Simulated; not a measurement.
Geometry optimisation, RKS PBE0-D4/def2-SVP.

Input:

```yaml
crystal:
  periodic: [false, false, false]
  atoms:
    - { symbol: Si, position_ang: [-1.281045, -0.439474, 0.424402] }
    - { symbol: O, position_ang: [-0.630096, -1.895064, -0.220217] }
    - { symbol: O, position_ang: [-0.650673, 0.868168, -0.370764] }
    - { symbol: Si, position_ang: [-0.664691, 1.63835, -1.845061] }
    - { symbol: H, position_ang: [-2.743516, -0.555276, 0.181041] }
    - { symbol: H, position_ang: [-1.002255, -0.270192, 1.869942] }
    - { symbol: H, position_ang: [1.061331, -1.454927, 1.239263] }
    - { symbol: C, position_ang: [1.72724, -0.624229, 1.448171] }
    - { symbol: H, position_ang: [0.300347, -1.86126, -0.457085] }
    - { symbol: H, position_ang: [-2.008999, 2.234649, -2.10265] }
    - { symbol: H, position_ang: [0.36435, 2.714283, -1.810858] }
    - { symbol: H, position_ang: [-0.342409, 0.671316, -2.936776] }
    - { symbol: H, position_ang: [2.76052, -0.907776, 1.203131] }
    - { symbol: H, position_ang: [1.667443, -0.377167, 2.51665] }
    - { symbol: H, position_ang: [1.442652, 0.2585, 0.860811] }
basis:
  gaussian: { orbitals: def2-SVP }
hamiltonian:
  xc: pbe0
  dispersion: d4
relax:
  f_tol: 0.03
  max_steps: 50
```

Command:

```bash
$ dft run input.yaml --threads 4 --pin off --max-ram 5120MiB --backend cpu --events-out ev --progress --plain --runs-dir out
```

**Question.** Where does it end, and by what steps?

**Answer.** The run converged. The force dipped under the threshold on the way, but the program's further checks kept it going. After 26 steps the energy has fallen by 0.217 eV; H14 moved furthest, 1.35 Å.

```tsv
step	energy less start (eV)	largest force component (eV/Å)	accepted
0	0.0000	1.317	yes
1	-0.1321	0.873	yes
2	-0.1508	1.213	yes
3	-0.1773	0.252	yes
4	-0.1833	0.192	yes
5	-0.1860	0.112	yes
6	-0.1575	0.827	no
7	-0.1882	0.038	yes
8	-0.1902	0.115	yes
9	-0.1916	0.102	yes
10	-0.1907	0.352	no
11	-0.1877	0.215	no
12	-0.1934	0.024	yes
13	-0.1956	0.095	yes
14	-0.1931	0.359	no
15	-0.1978	0.017	yes
16	-0.1995	0.070	yes
17	-0.2006	0.193	yes
18	-0.2032	0.141	yes
19	-0.2059	0.112	yes
20	-0.2077	0.171	yes
21	-0.2104	0.108	yes
22	-0.2126	0.057	yes
23	-0.2140	0.133	yes
24	-0.2151	0.066	yes
25	-0.2159	0.010	yes
26	-0.2170	0.022	yes
```

```xyz
15
Properties=species:S:1:pos:R:3
Si -1.616 -0.527 0.259
O -0.757 -1.884 -0.138
O -0.900 0.849 -0.328
Si -0.576 1.702 -1.715
H -2.953 -0.707 -0.366
H -1.703 -0.345 1.734
H 1.364 -1.225 2.017
C 1.959 -0.603 1.333
H 0.112 -1.976 0.265
H -1.843 1.988 -2.456
H 0.079 2.985 -1.328
H 0.341 0.927 -2.605
H 2.293 -1.197 0.471
H 2.841 -0.236 1.872
H 1.358 0.247 0.984
```

Whether the end is a true minimum wasn't checked by a vibrational analysis.

Time of the run: 90 s on 4 threads of Arm Neoverse N1, on a shared host, peak memory 0.31 GiB.
